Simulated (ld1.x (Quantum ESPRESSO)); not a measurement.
# neptunium: one change to an RRKJ potential, before and after

ld1.x (Quantum ESPRESSO) 7.5 input, shortened:

```
&input
   title='Np', zed=93., rel=1, dft='PZ', iswitch=3,
   config='[Rn] 5f4 6d1 7s2 7p0'
 /
 &inputp
   pseudotype=2, tm=.false., lloc=0,
   nlcc=.false.
 /
4
7P  2  1   0.00   0.00  4.00  4.00  0.0
6D  3  2   1.00   0.00  4.20  4.20  0.0
5F  4  3   4.00   0.00  1.30  1.30  0.0
7S  1  0   2.00   0.00  3.05  3.05  0.0
 &test
   configts(1)='5f4 6d1 7s2 7p0'
 /
```

All-electron outer shells of the reference configuration (LDA (PZ), scalar-relativistic, ld1.x):

```json
{"shell": "6s", "level (eV)": "-50.18", "outermost node (bohr)": "0.76", "outermost maximum (bohr)": "1.31"}
{"shell": "6p", "level (eV)": "-24.13", "outermost node (bohr)": "0.87", "outermost maximum (bohr)": "1.58"}
{"shell": "7s", "level (eV)": "-4.48", "outermost node (bohr)": "1.71", "outermost maximum (bohr)": "3.38"}
{"shell": "5f", "level (eV)": "-4.41", "outermost node (bohr)": "0.43", "outermost maximum (bohr)": "1.02"}
{"shell": "6d", "level (eV)": "-2.42", "outermost node (bohr)": "1.05", "outermost maximum (bohr)": "2.38"}
{"shell": "7p", "level (eV)": "-1.21", "outermost node (bohr)": "2.17", "outermost maximum (bohr)": "4.92"}
```

Change: all radii scaled by about 1.34 (s 4.10, p 5.38, d 5.64, f 1.74 bohr).

Cutoffs: the cutoffs (Ry, on a coarse ladder) from which the occupation-weighted sum of valence levels, in a spherical-Bessel basis at the reference potential, stays within 10 and 1 mRy of its value at 400 Ry; they do not see the model core or the augmentation charge, which bear on the density cutoff. Errors are all-electron minus pseudo energies relative to the spin-unpolarised reference configuration.

Question: How do hardness, ghosts and transferability respond?

Answer: The potential gets softer (100 Ry and 110 Ry → 70 Ry and 90 Ry); of the 9 tests that both files solve, the error grows in 5 and shrinks in 1 by more than 15 % and 0.3 meV (median size 69.4 → 138.3 meV); neither file shows a bound ghost. A larger radius leaves more room for a smooth pseudo-wave, so fewer plane waves are needed.

```csv
quantity,base,changed
"cutoff, loose",100 Ry,70 Ry
"cutoff, tight",110 Ry,90 Ry
loose cutoff by channel (10 mRy a level),"d 8 Ry, f 90 Ry, s 6 Ry","d 6 Ry, f 70 Ry, s 6 Ry"
bound ghosts,none,none
"error for 5f4 6d1 7s1 7p0, meV [ΔE 7.05 eV]",+7.0,-12
"error for 5f4 6d1 7s0 7p0, meV [ΔE 19.60 eV]",+69,-59
"error for 5f4 6d0 7s0 7p0, meV [ΔE 38.18 eV]",+458,+839
"error for 5f4 6d0 7s2 7p1, meV [ΔE 1.64 eV]",+29,+138
"error for 5f3 6d0 7s0 7p0, meV [ΔE 72.63 eV]",-527,+397
"error for 5f4 6d1 7s0 7p1, meV [ΔE 11.29 eV]",+24,-55
"error for 5f4 6d1 7s1 7p1, meV [ΔE 3.38 eV]",-0.1,-13
"error for 5f4 6d1 7s2 7p0 (spin-polarised), meV [ΔE -2.26 eV]",+5775,+5567
"error for 5f4 6d1 7s1 7p0 (spin-polarised), meV [ΔE 4.20 eV]",+6248,+6066
```

Time and hardware: of two timed runs behind this, the shorter needed 2.8 s of wall time and the longer 3.8 s, on one thread (processor not recorded).
